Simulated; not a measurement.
Reactions of C3H10SSi, SMILES `CCS[SiH2]C`.

Gas-phase electronic energies from the program, PBE0-D4/def2-TZVP geometries. CCSD(T)/CBS is the MP2 limit (def2-TZVPP, def2-QZVPP) plus CCSD(T) − MP2 in def2-TZVPP, frozen cores. This one scheme is used for every species. Functionals use def2-TZVPP. def2 core potentials past Kr. For Te outer-core shells are correlated without core-valence functions, which leaves a few kJ/mol of doubt a bond. One conformer a species, not always the lowest.

```csv
reaction,CCSD(T)/CBS(def2) (kJ/mol)
`CCS[SiH2]C` + `[SiH3][TeH]` → `C[SiH2][Te][SiH3]` + `CCS`,-12
`CCS[SiH2]C` + `S[SiH2]Cl` → `C[SiH2]S[SiH2]Cl` + `CCS`,-7
`CCS[SiH2]C` + `CCCC(C)CC` → `CCCCC(C)CC` + `CCS[SiH3]`,?
`CCS[SiH2]C` + `F[SiH2][SiH3]` → `C[SiH2][SiH2][SiH2]F` + `CCS`,51
`CCS[SiH2]C` + `C=C[SiH3]` → `C[SiH2]/C=C/[SiH3]` + `CCS`,59
`CCS[SiH2]C` + `OB(O)O` → `C[SiH2]OB(O)O` + `CCS`,?
`CCS[SiH2]C` + ethanol → `CCO[SiH2]C` + `CCS`,-35
```

(1) Fill in the missing values. (Estimate.)

Largest T1 diagnostic: 0.012, for `C[SiH2][SiH2][SiH2]F`.

Results:

(1) The calculation gave: `CCS[SiH2]C` + `CCCC(C)CC` → `CCCCC(C)CC` + `CCS[SiH3]`: +46.8 kJ/mol; `CCS[SiH2]C` + `OB(O)O` → `C[SiH2]OB(O)O` + `CCS`: -38.1 kJ/mol.

Wall times of runs on species here: PBE0-D4/def2-TZVP vibrational analysis (9 runs), 40 s to 6.6 min each. They ran on 2 to 4 threads of Intel Xeon Platinum 8259CL or Intel Xeon Platinum 8581C (where recorded). Some shared hosts; development build.
